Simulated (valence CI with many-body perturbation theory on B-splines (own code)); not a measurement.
## From CI to CI+MBPT in Ra5+

Computed by valence CI with perturbative core correlation (CI+MBPT): five valence electrons over a frozen Dirac-Fock core [Xe] 4f14 5d10, a basis of 9 s, 9 p, 8 d, 6 f, 3 g, 1 h functions for each j, with the one-electron correlation potential Σ1, the two-electron term Σ2, the three-electron term Σ3, Breit, model QED; selected CI, second order for the rest, scaled by the run's own slope (own B-spline code, finite nucleus).

Against measured spectra of neutral and singly charged lanthanides and actinides this method errs by a few hundred cm⁻¹ within a configuration and by up to about 5,000 between configurations. No measured levels were compared; by estimate levels hold to about 250 cm⁻¹ or 0.2 % of their energy and the worst to 1 %, as in measured heavy ions of charge 2 to 7; those with d or f electrons hold less well. Core correlation moves these levels by up to 11000 cm⁻¹, and in measured spectra 5 to 20 % of such shifts remained as error; rates that hang on mixing are uncertain with them. Among the levels kept, up to 520 cm⁻¹ of a level comes from second order outside the variational space, and about a tenth of that is noise between levels of different J, which matters for small intervals.

Each rung adds one term. CI alone is the Dirac-Coulomb CI over the frozen core; QED comes last and gives the full result, which names the levels. Energies are above (6s^2 6p1/2^2 6p3/2) J=3/2 on the same rung, in eV.

Levels are named by their leading jj configuration (3d3/2^4 stands for four electrons in 3d with j = 3/2), which in mixed levels can hold well under half, so a name can repeat and another be missing. Letters in brackets count levels of one name in rising energy.

| Level | CI alone |
| --- | --- |
| (6s^2 6p1/2 6p3/2^2) J=3/2 | 5.499 |
| (6s^2 6p1/2 6p3/2^2) J=5/2 | 6.506 |
| (6s^2 6p1/2 6p3/2^2) J=1/2 | 8.038 |
| (6s^2 6p3/2^3) J=3/2 | 13.684 |
| (5f5/2 6s^2 6p1/2^2) J=5/2 | 19.651 |
| (5f7/2 6s^2 6p1/2^2) J=7/2 | 20.311 |
| (6s^2 6p1/2^2 6d3/2) J=3/2 | 19.118 |
| (6s 6p1/2^2 6p3/2^2) J=5/2 | 19.316 |
| (6s^2 6p1/2^2 6d5/2) J=5/2 | 21.550 |
| (6s 6p1/2^2 6p3/2^2) J=1/2 | 22.458 |
| (6s 6p1/2^2 6p3/2^2) J=3/2 | 22.627 |
| (5f5/2 6s^2 6p1/2 6p3/2) J=7/2 [a] | 24.734 |
| (5f5/2 6s^2 6p1/2 6p3/2) J=5/2 [a] | 24.959 |
| (6s^2 6p1/2^2 7s) J=1/2 | 24.154 |
| (5f7/2 6s^2 6p1/2 6p3/2) J=9/2 [a] | 25.326 |
| (5f5/2 6s^2 6p1/2 6p3/2) J=3/2 [a] | 25.525 |

(1) What do these energies become with core correlation, Breit and QED?

(2) How does the ionisation energy move along the ladder, and which term matters most?

## Answers

(1) (6s^2 6p1/2 6p3/2^2) J=3/2 5.853 (+0.3536); (6s^2 6p1/2 6p3/2^2) J=5/2 6.832 (+0.3257); (6s^2 6p1/2 6p3/2^2) J=1/2 8.286 (+0.2480); (6s^2 6p3/2^3) J=3/2 14.307 (+0.6231); (5f5/2 6s^2 6p1/2^2) J=5/2 18.684 (-0.9668); (5f7/2 6s^2 6p1/2^2) J=7/2 19.426 (-0.8851); (6s^2 6p1/2^2 6d3/2) J=3/2 19.913 (+0.7949); (6s 6p1/2^2 6p3/2^2) J=5/2 20.285 (+0.9693); (6s^2 6p1/2^2 6d5/2) J=5/2 22.216 (+0.6656); (6s 6p1/2^2 6p3/2^2) J=1/2 23.278 (+0.8196); (6s 6p1/2^2 6p3/2^2) J=3/2 23.411 (+0.7839); (5f5/2 6s^2 6p1/2 6p3/2) J=7/2 [a] 24.187 (-0.5468); (5f5/2 6s^2 6p1/2 6p3/2) J=5/2 [a] 24.357 (-0.6016); (6s^2 6p1/2^2 7s) J=1/2 24.713 (+0.5589); (5f7/2 6s^2 6p1/2 6p3/2) J=9/2 [a] 24.808 (-0.5181); (5f5/2 6s^2 6p1/2 6p3/2) J=3/2 [a] 24.857 (-0.6679).

(2) CI alone 64.128, + Σ1 65.435, + Σ2 65.034, + Σ3 64.989, + Breit 64.965, + QED 64.966 eV. The largest step is Σ1, 1.307 eV. NIST lists 64 ± 2 eV (theoretical).

Cost: the calculation behind this took 14 min (wall time) on one thread of Intel Xeon at 2.3 GHz. The host was shared, so the time is rough.
